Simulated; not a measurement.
`[BH2][Zn][NH2]` + `[SiH3]S` → `[BH2][Zn][S][SiH3]` + NH₃ at 400 K and 1 bar (ligand exchange at a Zn–N bond).

Computed with an electronic-structure code on PBE0-D4/def2-TZVP structures; ΔE is electronic, products minus reactants. CCSD(T)/CBS adds triple-zeta CCSD(T) − MP2 to the extrapolated MP2 energy (def2 sets, frozen cores). This one scheme is used for every species. Scalar relativity is left out up to krypton. One conformer a species, not always the lowest.

```csv
species,CCSD(T)/CBS energy (Eh),H − E (kJ/mol),S (J/(mol·K))
`[BH2][Zn][NH2]`,-1860.24610,141.9,339.8
`[SiH3]S`,-689.27336,109.8,293.0
`[BH2][Zn][S][SiH3]`,-2493.04733,157.8,417.6
NH₃,-56.50880,104.2,203.1
```

H − E and S are ideal-gas, rigid-rotor, harmonic terms from PBE0-D4/def2-TZVP, for one conformer and one mirror image of each species. 1 Eh = 2625.50 kJ/mol, R = 8.31446 J/(mol·K).

**Question.** By hand: ΔE, ΔH, ΔS and ΔG.

**Answer.** ΔE = (-2493.04733) + (-56.50880) − (-1860.24610) − (-689.27336) = -0.03667 Eh = -96.3 kJ/mol. Δ(H − E) = 157.8 + 104.2 − 141.9 − 109.8 = 10.3, so ΔH = -86.0 kJ/mol. ΔS = 417.6 + 203.1 − 339.8 − 293.0 = -12.1 J/(mol·K). ΔG = -86.0 − 400 × (-12.1)/1000 = -81.2 kJ/mol.

**Question.** By hand: the equilibrium constant, and the temperature at which ΔG would vanish if ΔH and ΔS stayed fixed.

**Answer.** log₁₀ K = −ΔG/(RT ln 10) = 10.6. ΔG = 0 at ΔH/ΔS = 7107 K, far beyond where these terms or the molecules hold.

The number of gas molecules stays the same, so ΔS is small and ΔH decides. A doubt of 5 kJ/mol in ΔE shifts log₁₀ K by 0.7 here. Other conformers and mirror images would add mixing entropy, several J/(mol·K) or more a flexible species. These are equilibria of isolated gas molecules and say nothing of rates. Largest T1 diagnostic: 0.016 (customary marks: 0.02 for closed shells, 0.045 for open ones).

Wall times of runs on species here (4 to 9 atoms): PBE0-D4/def2-TZVP relaxation (4 runs), 2.4 to 58 s each; PBE0-D4/def2-TZVP vibrational analysis (4 runs), 7.5 s to 1.9 min each. They ran on 2 to 4 threads of various AMD EPYC and Arm Neoverse processors (where recorded). Some hosts were shared, so the times are rough. The program was a development build.
